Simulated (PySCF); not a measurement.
Job file and geometry (Å, from GFN2-xTB) of an NMR shielding run on `C#C[C@@]1(B(F)Br)C[C@H]1F`, C5H4BBrF2, PySCF, GIAO PBE0/pcSseg-1 NMR shielding, non-relativistic, gas phase; density fitting, a coarse starting grid and PySCF grid level 2 are the driver's defaults:

```
$ OMP_NUM_THREADS=1 python probes_run.py task.json out

{"job": {"kind": "nmr", "xc": "PBE0", "basis": "pcSseg-1"}, "charge": 0, "multiplicity": 1}
C      1.881284    -1.041701     1.515952
C      1.074105    -0.488722     0.826462
C      0.108691     0.184287     0.000441
B      0.295016     1.721066    -0.180054
F      1.254356     2.379089     0.429128
Br    -0.843919     2.734213    -1.283288
C     -0.488212    -0.662498    -1.134391
C     -1.318819    -0.379700     0.051532
F     -1.567373    -1.378956     0.928484
H      2.585140    -1.529662     2.120510
H     -0.090040    -1.661187    -1.231051
H     -0.730496    -0.173935    -2.066475
H     -2.164120     0.298192     0.005023
```

**Question.** What does the program print?

**Answer.** 
```
coarse grid: 58904 points
cycle   1  E = -2990.4640388630  dE =  2.961e-01  |g| = 9.599e-01  |ddm| = 3.872e+00
cycle   2  E = -2990.3813619175  dE =  8.268e-02  |g| = 1.071e+00  |ddm| = 1.414e+00
cycle   3  E = -2990.5456395240  dE = -1.643e-01  |g| = 2.798e-01  |ddm| = 1.045e+00
cycle   4  E = -2990.5567505082  dE = -1.111e-02  |g| = 1.071e-01  |ddm| = 2.652e-01
cycle   5  E = -2990.5591046491  dE = -2.354e-03  |g| = 3.870e-02  |ddm| = 1.074e-01
cycle   6  E = -2990.5594342958  dE = -3.296e-04  |g| = 5.939e-03  |ddm| = 3.382e-02
cycle   7  E = -2990.5594422932  dE = -7.997e-06  |g| = 1.484e-03  |ddm| = 7.263e-03
final grid: 125024 points
cycle   8  E = -2990.5594495728  dE =  2.295e-07  |g| = 1.883e-03  |ddm| = 3.824e-03
cycle   9  E = -2990.5594490093  dE =  5.635e-07  |g| = 2.538e-03  |ddm| = 3.689e-03
cycle  10  E = -2990.5594502899  dE = -1.281e-06  |g| = 2.256e-04  |ddm| = 2.056e-03
cycle  11  E = -2990.5594503005  dE = -1.063e-08  |g| = 5.549e-05  |ddm| = 2.247e-04
cycle  12  E = -2990.5594503012  dE = -6.871e-10  |g| = 1.455e-05  |ddm| = 5.141e-05
converged SCF energy = -2990.5594503012

GIAO shielding tensors (ppm)
atom      isotropic    diamagn.    paramagn.     s11        s22        s33       span
  0 C      111.065     259.031    -147.966     28.857     42.741    261.596    232.739
  1 C      103.284     249.810    -146.525      0.524     15.120    294.209    293.684
  2 C      170.032     260.933     -90.901    120.698    158.007    231.391    110.693
  3 B       51.405     187.743    -136.339     13.521     66.223     74.469     60.948
  4 F      170.165     464.379    -294.214      1.337    108.267    400.891    399.554
  5 Br    2373.254    3124.675    -751.421   1824.961   2579.174   2715.626    890.666
  6 C      158.816     250.440     -91.625    127.999    158.685    189.762     61.763
  7 C      104.524     242.282    -137.759     53.575     84.660    175.335    121.760
  8 F      397.425     470.011     -72.585    368.571    386.839    436.867     68.296
  9 H       30.312      34.178      -3.866     24.563     24.758     41.615     17.052
 10 H       30.067      29.619       0.448     24.488     27.979     37.735     13.248
 11 H       30.117      29.992       0.125     23.414     29.634     37.303     13.889
 12 H       26.866      29.496      -2.629     20.223     27.940     32.437     12.214
```

Relativistic effects, spin–orbit coupling among them, are left out; they matter for Br and for the light atoms bonded to it.

Size and cost of the density-fitted run: 197 basis functions, 98 s wall time on 1 thread of an Intel Xeon, shared host; peak memory 0.81 GiB.
